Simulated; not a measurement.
Trial structure: SiH2(Me)2 (intended: SMILES C[SiH2]C), torsions set: C2-Si1-C3-H9 = 0 deg, C3-Si1-C2-H6 = 0 deg.

```xyz
11

Si     0.0518    -0.5828    -0.4939
C      1.4667     0.5996    -0.0436
C     -1.5123    -0.1006     0.4695
H      0.4344    -1.9603    -0.1525
H     -0.2159    -0.5011    -1.9374
H      1.1485     1.3447     0.6807
H      1.8265     1.1299    -0.9204
H      2.3109     0.0665     0.3854
H     -1.3282     0.7602     1.1053
H     -1.8532    -0.9117     1.1070
H     -2.3290     0.1555    -0.2001
```
Charge 0, spin multiplicity 1.

Task: Where does a relaxation with PBE/def2-TZVP, restricted take it?

Result: After 6 energy evaluations the energy has fallen by 3.82 kJ/mol and the intended bonds are there. The end point (C2v): saddle of order 2, 172i, 166i cm⁻¹. The set torsions now read 0, 0°. The lowest imaginary mode moves mainly H11, H10, H8, H7, H9. The symmetry of the start probably held the run here.
Followed downhill from there, the structure relaxes by a further 12.38 kJ/mol and now the bonds are those of the previous point (now against before: another conformation, C–Si–C–H torsions 60/180° against 0/119/120°). The end point (C2v): minimum. The set torsions now read -60, 60°.

Final geometry:
Distances (Å): Si1–C2 1.884, Si1–C3 1.884, Si1–H4 1.500, Si1–H5 1.500, C2–H6 1.100, C2–H7 1.100, C2–H8 1.099, C3–H9 1.100, C3–H10 1.099, C3–H11 1.100; angles (°): C2–Si1–C3 111.8, C2–Si1–H4 109.4, C2–Si1–H5 109.4, C3–Si1–H4 109.4, C3–Si1–H5 109.4, H4–Si1–H5 107.3, Si1–C2–H6 111.0, Si1–C2–H7 111.0, Si1–C2–H8 111.0, H6–C2–H7 108.0, H6–C2–H8 107.9, H7–C2–H8 107.9, Si1–C3–H9 111.0, Si1–C3–H10 111.0, Si1–C3–H11 111.0, H9–C3–H10 107.9, H9–C3–H11 108.0, H10–C3–H11 107.9.

Bonds are judged by distance (1.2 times the sum of covalent radii, 1.32 for bridging hydrogen, 1.5 where pieces are held stiffly; atoms across a flat four-ring of two O, N, S or halogen bridges, and doubly bridged s-block atoms, are not joined).
